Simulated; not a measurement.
K IV, 16 electrons, occupied as [Ne] 3s2 3p4.

Method: scalar-relativistic Kohn-Sham, PBE, spin-unpolarised, spherical densities, point nucleus; computed with a radial shooting solver on a logarithmic mesh with Libxc functionals.

Energy parts (eV):
| part | energy |
|---|---|
| total | -16300.473 |
| kinetic | 16400.690 |
| electron-nucleus | -38158.235 |
| Hartree | 6332.044 |
| exchange-correlation | -874.973 |

Orbitals (lengths in bohr, moments of r in powers of bohr; <r^-3> diverges for s and p1/2):
orbital	occ.	eigenvalue (eV)	<1/r>	<r^4>	<r^-3>	<r^2>
1s	2	-3566.243	18.72	0.0002013	-	0.008836
2s	2	-395.9064	3.804	0.05616	-	0.1776
2p	6	-322.7980	3.707	0.04817	155.4	0.1517
3s	2	-72.4007	1.161	4.314	-	1.654
3p	4	-54.7835	1.051	6.312	17.67	1.949

The highest occupied level is 3p at -54.783 eV. Summed over all electrons, <r^2> = 12.39 bohr^2, which gives a Langevin (diamagnetic) susceptibility term of -9.81 x 10^-6 cm^3/mol. For comparison, the ionisation energy in NIST's Atomic Spectra Database is 60.92 eV (semi-empirical). In exact Kohn-Sham theory the highest level is minus the ionisation energy, but local and semilocal functionals leave it too shallow, through self-interaction and a potential that decays too fast; potentials with the right tail come closer. The density falls to 0.001 e/bohr^3 at r = 2.89 bohr.

Beside tabulated values, note that spin-unpolarised runs miss the spin-polarisation part of the exchange energy of open shells.

Time and hardware: the calculation behind this needed 0.06 s of wall time on one thread (processor not recorded).
